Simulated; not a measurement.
The numbers below are computed, except where a source is named.
Lr4+, 99 electrons, occupied as [Rn] 5f12 6d1 (not the ground configuration). Level of theory: Dirac Kohn-Sham, PBE, spin-unpolarised, spherical densities, point nucleus; open shells are shared between the two j in proportion to 2j + 1 (a radial shooting solver on a logarithmic mesh with Libxc functionals).

Unscreened Slater integrals over Kohn-Sham orbitals (hartree). Large and small components are both included. Empty in this configuration: 7s1/2.

\begin{tabular}{lr}
integral & value \\ \hline
F0(6d5/2,6d5/2) & 0.44362 \\
F2(6d5/2,6d5/2) & 0.24091 \\
F4(6d5/2,6d5/2) & 0.16254 \\
F0(6d5/2,6d3/2) & 0.45303 \\
F2(6d5/2,6d3/2) & 0.24531 \\
G2(6d5/2,6d3/2) & 0.24453 \\
G4(6d5/2,6d3/2) & 0.16499 \\
F0(6d5/2,5f7/2) & 0.54536 \\
F2(6d5/2,5f7/2) & 0.17222 \\
F4(6d5/2,5f7/2) & 0.088759 \\
G1(6d5/2,5f7/2) & 0.075834 \\
G3(6d5/2,5f7/2) & 0.062777 \\
G5(6d5/2,5f7/2) & 0.049055 \\
F0(6d5/2,5f5/2) & 0.54718 \\
F2(6d5/2,5f5/2) & 0.16820 \\
F4(6d5/2,5f5/2) & 0.085505 \\
G1(6d5/2,5f5/2) & 0.069526 \\
G3(6d5/2,5f5/2) & 0.058707 \\
G5(6d5/2,5f5/2) & 0.046173 \\
F0(6d5/2,7s1/2) & 0.38241 \\
G2(6d5/2,7s1/2) & 0.14304 \\
F0(6d3/2,6d3/2) & 0.46328 \\
F2(6d3/2,6d3/2) & 0.25112 \\
F0(6d3/2,5f7/2) & 0.56660 \\
F2(6d3/2,5f7/2) & 0.18740 \\
G3(6d3/2,5f7/2) & 0.072718 \\
G5(6d3/2,5f7/2) & 0.056333 \\
F0(6d3/2,5f5/2) & 0.56865 \\
F2(6d3/2,5f5/2) & 0.18323 \\
G1(6d3/2,5f5/2) & 0.083136 \\
G3(6d3/2,5f5/2) & 0.068158 \\
F0(6d3/2,7s1/2) & 0.38736 \\
G2(6d3/2,7s1/2) & 0.13148 \\
F0(5f7/2,5f7/2) & 0.95901 \\
F2(5f7/2,5f7/2) & 0.48134 \\
F4(5f7/2,5f7/2) & 0.31677 \\
F6(5f7/2,5f7/2) & 0.23361 \\
F0(5f7/2,5f5/2) & 0.97110 \\
F2(5f7/2,5f5/2) & 0.48742 \\
F4(5f7/2,5f5/2) & 0.32090 \\
G2(5f7/2,5f5/2) & 0.48643 \\
G4(5f7/2,5f5/2) & 0.32036 \\
G6(5f7/2,5f5/2) & 0.23634 \\
F0(5f7/2,7s1/2) & 0.43741 \\
G3(5f7/2,7s1/2) & 0.026536 \\
F0(5f5/2,5f5/2) & 0.98367 \\
F2(5f5/2,5f5/2) & 0.49416 \\
F4(5f5/2,5f5/2) & 0.32558 \\
F0(5f5/2,7s1/2) & 0.43854 \\
G3(5f5/2,7s1/2) & 0.025525 \\
F0(7s1/2,7s1/2) & 0.34842 \\
\end{tabular}

The calculation behind this took 0.27 s of wall time on one thread (processor not recorded).
